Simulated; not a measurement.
Species: the fermium ion Fm2+. Configuration: [Rn] 5f12. Method: scalar-relativistic Kohn-Sham, PBE, spin-polarised, spherical densities, point nucleus; open shells are filled with parallel spins first (spin-orbit coupling, left out, can overturn this in heavy ions); hard spherical wall at 3 bohr; computed with a radial shooting solver on a logarithmic mesh with Libxc functionals.

Radial electron density D(r) = 4 pi r^2 rho(r):

r (bohr),D(r) (e/bohr),spin D(r)
0.0007606,25.63,-0.0000148
0.0009984,35.37,-0.0000201
0.001321,48.48,-0.0000272
0.001734,64.51,-0.0000355
0.002294,84.16,-0.0000453
0.003011,105.2,-0.0000554
0.003984,126.2,-0.0000657
0.00523,142.0,-0.0000763
0.00692,149.0,-0.0000933
0.009083,144.8,-0.000131
0.01202,133.8,-0.000221
0.01577,129.0,-0.000396
0.02087,145.0,-0.000681
0.0274,178.5,-0.000988
0.03625,201.6,-0.00102
0.04758,186.6,0.000610
0.06295,160.5,0.0110
0.08263,175.8,0.0526
0.1093,196.9,0.176
0.1435,156.8,0.396
0.1899,127.1,0.590
0.2492,147.3,0.465
0.3298,113.1,0.0621
0.4328,60.21,0.151
0.5727,52.08,1.19
0.7517,43.18,2.13
0.9946,26.61,2.00
1.306,16.65,1.20
1.727,8.385,0.458
2.267,2.261,0.0978

D(r) has 5 maxima, at r = 0.00714, 0.0374, 0.106, 0.255, 0.564 bohr, and minima at 0.0150, 0.0660, 0.184, 0.533 bohr, inside which lie 1.81, 10.72, 30.23, 64.00 electrons.

The calculation behind this needed 0.39 s on one thread (processor not recorded).
